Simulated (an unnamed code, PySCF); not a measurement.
(2R)-1-silyloxypropan-2-ol (C3H10O2Si), SMILES [C@@H](O)(C)CO[SiH3].

Coordinates come from a B3LYP-D3(BJ)/def2-SVP optimisation. Other conformers were not sampled.

Vertical ionisation energy (IE) and electron affinity (EA) in eV. Rows of orbital energies are one-electron estimates. Where ΔSCF, EOM or ADC give a negative EA the extra electron is unbound and the value depends on the basis.

```json
[
 {"level": "−ε(HOMO), −ε(LUMO), ωB97X/def2-TZVP (PySCF)", "IE": "10.26", "EA": "-2.02"},
 {"level": "−ε(HOMO), −ε(LUMO), PBE/def2-TZVP (PySCF)", "IE": "6.12", "EA": "0.86"},
 {"level": "ΔSCF, CAM-B3LYP/def2-SVPD (unnamed code), final states of multiplicity 2 and 2", "IE": "10.23", "EA": "-1.48"},
 {"level": "ΔSCF, PBE/def2-SVPD (unnamed code), final states of multiplicity 2 and 2", "IE": "(withheld)", "EA": "(withheld)"}
]
```

### Question
Fill in the missing entries. (Estimate from the structure and the level; the computed values follow.)

### Answer

- ΔSCF, PBE/def2-SVPD (unnamed code), final states of multiplicity 2 and 2, IE: 9.33
- ΔSCF, PBE/def2-SVPD (unnamed code), final states of multiplicity 2 and 2, EA: -1.08

### Question
What vertical singlet–triplet gap does ΔSCF give with CAM-B3LYP/def2-SVPD (unnamed code) and with PBE/def2-SVPD (unnamed code)? (The exact figures need the calculation; the answer reports its results.)

### Answer
6.97 and 5.90 eV (triplet above singlet where positive).
